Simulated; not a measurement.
The numbers below are computed, except where a source is named.
All-electron atom: At3+ in [Xe] 4f14 5d9.75 6s2 6p2 7p0.25 (fractional occupations, a model configuration).

Code: a radial shooting solver on a logarithmic mesh with Libxc functionals. Model: scalar-relativistic Kohn-Sham, MS2 meta-GGA, spin-polarised, spherical densities, finite nucleus; open shells are filled with parallel spins first (spin-orbit coupling, left out, can overturn this in heavy ions); meta-GGA in the generalised Kohn-Sham scheme; Fermi nuclear charge, rms radius 5.5391 fm.

Energy parts (eV):
total: -621966.41
kinetic: 710131.02
electron-nucleus: -1555423.32
Hartree: 234442.70
exchange-correlation: -11116.81

Orbitals (lengths in bohr, moments of r in powers of bohr; <r^-3> diverges for s and p1/2; r(90%) holds 90 % of the orbital's charge):
orbital	occ.	eigenvalue (eV)	<r^2>	<r^-3>	<1/r>	r(90%)
1s up	1	-95952.85	0.0003251	-	107.2	0.0281
1s down	1	-95952.79	0.0003251	-	107.2	0.0281
2s up	1	-17434.96	0.004906	-	25.23	0.100
2s down	1	-17434.93	0.004906	-	25.23	0.100
2p up	3	-14831.34	0.004236	34160	21.86	0.0961
2p down	3	-14831.28	0.004236	34160	21.86	0.0961
3s up	1	-4284.854	0.03146	-	9.344	0.243
3s down	1	-4284.810	0.03146	-	9.344	0.243
3p up	3	-3544.209	0.03292	8035	8.374	0.252
3p down	3	-3544.155	0.03292	8035	8.374	0.252
3d up	5	-2823.089	0.02733	951.5	7.831	0.237
3d down	5	-2823.023	0.02733	951.5	7.831	0.237
4s up	1	-1038.441	0.1486	-	4.037	0.519
4s down	1	-1038.357	0.1486	-	4.037	0.519
4p up	3	-795.3596	0.1709	2014	3.613	0.561
4p down	3	-795.2833	0.1709	2014	3.613	0.561
4d up	5	-524.1544	0.1901	213.5	3.256	0.603
4d down	5	-524.0575	0.1901	213.5	3.256	0.603
4f up	7	-228.3755	0.2071	44.97	2.883	0.657
4f down	7	-228.2483	0.2069	44.98	2.883	0.657
5s up	1	-220.4532	0.6967	-	1.734	1.12
5s down	1	-220.1780	0.6972	-	1.733	1.12
5p up	3	-150.7793	0.8971	404.3	1.497	1.28
5p down	3	-150.5153	0.8959	404.1	1.497	1.28
5d up	5	-72.6650	1.410	31.27	1.180	1.64
5d down	4.75	-72.1446	1.390	31.59	1.186	1.63
6s up	1	-49.7083	3.784	-	0.6981	2.62
6s down	1	-47.7614	3.734	-	0.7064	2.60
6p up	2	-34.5782	5.494	58.41	0.5707	3.17
6p down	0	-32.4163	5.528	58.91	0.5711	3.18
6d up	0	-18.8096	11.10	3.657	0.4033	4.56
6d down	0	-17.0260	11.43	3.361	0.3940	4.62
7s up	0	-18.4202	17.14	-	0.3260	5.51
7p up	0.25	-14.2314	24.76	14.16	0.2688	6.61

The highest occupied level is 7p up at -14.231 eV. The configuration is held as typed, so some empty levels lie below it. Summed over all electrons, <r^2> = 51.82 bohr^2, which gives a Langevin (diamagnetic) susceptibility term of -41 x 10^-6 cm^3/mol. The density falls to 0.001 e/bohr^3 at r = 3.87 bohr. The spin density at the nucleus is -14.24 e/bohr^3 (1s -0.78, 2s -0.08, 3s 1.25, 4s 2.50, 5s 3.09, 6s -20.21).

Timing: the calculation behind this needed 0.29 s of wall time on one thread (processor not recorded).
